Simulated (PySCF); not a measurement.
The aim was a calculation of O2, charge +1, doublet, at a GFN2-xTB geometry (a state made from the parent by changing its charge; the spin is typed, not shown lowest) with LC-WPBE/def2-SVP, TDA run with PySCF.

PySCF was given this input:
```python
from pyscf import gto, scf, dft, tdscf

mol = gto.Mole()
mol.atom = '''
    O    -0.000000   -0.000000   -0.549573
    O     0.000000    0.000000    0.549573
'''
mol.basis = 'def2-svp'
mol.charge = 1
mol.spin = 1
mol.verbose = 4
mol.build()

mf = dft.UKS(mol)
mf.xc = 'lc_wpbe'
mf.max_cycle = 2
mf.kernel()
td = mf.TDA()
td.nstates = 5
td.kernel()
td.analyze()
```

What the program printed (banner, timings and long lists left out):

```

Excitation energies (eV)
[6.656543   7.12258716 8.95770224 9.0807443  9.16547609]

** Excitation energies and oscillator strengths **
Excited State   1:      6.65654 eV    186.26 nm  f=0.0000
       7a ->    9a      0.67942
       7b ->    8b     -0.73249
Excited State   2:      7.12259 eV    174.07 nm  f=0.0000
       5a ->    9a      0.28680
       5b ->    9b     -0.12665
       6b ->    8b     -0.94889
Excited State   3:      8.95770 eV    138.41 nm  f=0.0000
       7a ->    9a      0.73134
       7b ->    8b      0.67810
Excited State   4:      9.08074 eV    136.54 nm  f=0.0000
       7b ->    9b     -0.99817
Excited State   5:      9.16548 eV    135.27 nm  f=0.0000
       5a ->    9a     -0.79138
       5b ->    9b      0.52596
       6b ->    8b     -0.31009

** Transition electric dipole moments (AU) **
state          X           Y           Z        Dip. S.      Osc.
  1        -0.0000     -0.0000     -0.0000      0.0000      0.0000
  2        -0.0000     -0.0000     -0.0000      0.0000      0.0000
  3         0.0000      0.0000      0.0000      0.0000      0.0000
  4         0.0000      0.0000      0.0000      0.0000      0.0000
  5         0.0000      0.0000      0.0000      0.0000      0.0000

** Transition velocity dipole moments (imaginary part, AU) **
state          X           Y           Z        Dip. S.      Osc.
  1        -0.0000     -0.0000     -0.0000      0.0000      0.0000
  2        -0.0000     -0.0000     -0.0000      0.0000      0.0000
  3         0.0000      0.0000      0.0000      0.0000      0.0000
  4         0.0000      0.0000      0.0000      0.0000      0.0000
  5         0.0000      0.0000      0.0000      0.0000      0.0000

** Transition magnetic dipole moments (imaginary part, AU) **
state          X           Y           Z
  1         0.0395     -0.0127     -0.0000
  2        -0.0000     -0.0000     -0.0000
  3        -1.3303      0.4277      0.0000
  4        -0.3046     -0.9474      0.0000
  5         0.0000      0.0000      0.0000
```

**Question.** What went wrong, and how is it mended?

**Answer.** The response ran on an unconverged SCF. The run doesn't converge: `WARN: Ground state SCF is not converged`. Mend: converge the SCF first.
```diff
 mf.xc = 'lc_wpbe'
-mf.max_cycle = 2
 mf.kernel()
```
The mended run converges to -149.66302 Eh.
